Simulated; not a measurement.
The lanthanum ion La+, configuration [Kr] 4d10 5p6 5d2 6d2 (not the ground configuration).

Calculated with a radial shooting solver on a logarithmic mesh with Libxc functionals: scalar-relativistic Kohn-Sham, LDA (Slater exchange, Perdew-Wang correlation), spin-polarised, spherical densities, finite nucleus; open shells are filled with parallel spins first (spin-orbit coupling, left out, can overturn this in heavy ions); Fermi nuclear charge, rms radius 4.855 fm.

Energy parts (eV):
part                      energy
total                 -230831.10
kinetic                244080.45
electron-nucleus      -557687.25
Hartree                 88105.80
exchange-correlation    -5330.10

Orbitals (lengths in bohr, moments of r in powers of bohr; r(max) is where P^2 peaks):
| orbital | occ. | eigenvalue (eV) | r(max) | <1/r> |
|---|---|---|---|---|
| 1s down | 1 | -38729.94 | 0.01609 | 61.95 |
| 1s up | 1 | -38729.94 | 0.01609 | 61.95 |
| 2s up | 1 | -6184.655 | 0.09103 | 14.26 |
| 2s down | 1 | -6184.549 | 0.09103 | 14.26 |
| 2p up | 3 | -5548.579 | 0.07314 | 13.55 |
| 2p down | 3 | -5548.494 | 0.07314 | 13.55 |
| 3s up | 1 | -1339.215 | 0.2607 | 5.163 |
| 3s down | 1 | -1339.146 | 0.2607 | 5.163 |
| 3p up | 3 | -1136.016 | 0.2550 | 4.896 |
| 3p down | 3 | -1135.944 | 0.2550 | 4.896 |
| 3d up | 5 | -843.1171 | 0.2099 | 4.645 |
| 3d down | 5 | -843.0223 | 0.2100 | 4.645 |
| 4s up | 1 | -286.8509 | 0.6081 | 2.155 |
| 4s down | 1 | -286.6816 | 0.6081 | 2.154 |
| 4p up | 3 | -220.6263 | 0.6350 | 1.988 |
| 4p down | 3 | -220.4587 | 0.6351 | 1.988 |
| 4d up | 5 | -124.6668 | 0.6710 | 1.731 |
| 4d down | 5 | -124.4721 | 0.6710 | 1.732 |
| 5p up | 3 | -39.6864 | 1.547 | 0.7658 |
| 5p down | 3 | -38.5479 | 1.539 | 0.7712 |
| 5d up | 2 | -17.2024 | 1.985 | 0.5603 |
| 5d down | 0 | -15.8671 | 1.976 | 0.5619 |
| 6d up | 2 | -4.8616 | 5.620 | 0.2091 |
| 6d down | 0 | -3.8912 | 5.839 | 0.1956 |

The highest occupied level is 6d up at -4.862 eV. The configuration is held as typed, so some empty levels lie below it. The spin density at the nucleus is -0.1318 e/bohr^3 (1s -0.0316, 2s -0.2487, 3s -0.0928, 4s 0.2412).

Cost: the calculation behind this took 0.19 s on one thread of Arm Neoverse V2. The host was shared, so the time is rough.
